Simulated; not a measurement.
Input for the program:
Input:
```yaml
crystal:
  periodic: [false, false, false]
  atoms:
    - {symbol: B, position_ang: [0.00000000, 0.00000000, 0.00000000]}
basis:
  gaussian:
    orbitals: cc-pVDZ
magnetization: {spin_polarized: true, initial_magnetization: 1}
correlation: {method: mp2, electrons: outside_noble_gas}
accuracy: high
```

### Question
What does this run give for the SCF-reference <S^2>, number of basis functions, total energy, MP2 correlation energy?

### Answer

The SCF-reference <S^2> comes out as 0.757, the number of basis functions comes out as 14 and the total energy comes out as -24.5665 Eh. The MP2 correlation energy is -0.0365 Eh.
